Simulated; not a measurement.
Task: These are the eigenvalues of the occupied orbitals of an atom or ion with whole-number occupations (eV). Calculated with a radial shooting solver on a logarithmic mesh with Libxc functionals: scalar-relativistic Kohn-Sham, r2SCAN, spin-polarised, spherical densities, finite nucleus; meta-GGA in the generalised Kohn-Sham scheme; Fermi nuclear charge, rms radius of each element as measured or else 0.836 A^(1/3) + 0.57 fm.

1s down: -148411.8
1s up: -148411.8
2s up: -30472.49
2s down: -30472.28
2p up: -24781.17
2p down: -24780.84
3s up: -9405.362
3s down: -9391.429
3p up: -7849.366
3p down: -7833.969
3d up: -6696.151
3d down: -6684.250
4s up: -3858.880
4s down: -3839.818
4p up: -3326.506
4p down: -3309.561
4d up: -2874.374
4d down: -2857.035
4f up: -2451.154
4f down: -2429.637

Which element is it, and in what charge state? The configuration may be excited. Open shells, if any, are filled with parallel spins first.

Result: Z = 101, mendelevium, charge +47: Md47+ in [Kr] 4d10 4f8. The list shows which subshells hold electrons but not how many an open one holds; the 1s level, -5454 hartree, gives Z - s = 104.4 by -(Z - s)^2/2, which with screening and relativity narrows Z to a few neighbours, and the depths of the outer levels then fix element, charge and occupations together.

The calculation behind this took 0.18 s (wall time) on one thread (processor not recorded).
